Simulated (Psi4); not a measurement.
The Psi4 input:
```
memory 2 GB

molecule {
1 1
  Cl    2.21538854   -0.59179109   -0.07399577
  C     0.57568193   -0.22849919   -0.01985174
  C    -0.53414813   -0.96643647    0.00858587
  C    -1.84875217   -0.83707027    0.05064389
  C    -2.23708185    0.51831555    0.07405887
  C    -1.23808198    1.47570333    0.05090725
  C     0.08872126    1.12867509    0.00665267
  H    -2.57663542   -1.63314657    0.06669040
  H    -3.29046697    0.75255226    0.10884933
  H    -1.50747463    2.52443241    0.06805584
  H     0.87493754    1.87248232   -0.01164834
}

set basis 6-31g*

energy('m06-2x')
print_variables()
```

Question: Estimate the total energy that M06-2X/6-31G* in Psi4 returns for this input.

Answer: -690.6945 Eh

Question: Predict the number of basis functions from M06-2X/6-31G*.

Answer: 117

Question: What nuclear repulsion energy does M06-2X/6-31G* give?

Answer: 305.9451 Eh

Question: Roughly what does it cost on one core?

Answer: very roughly 50 core-seconds.
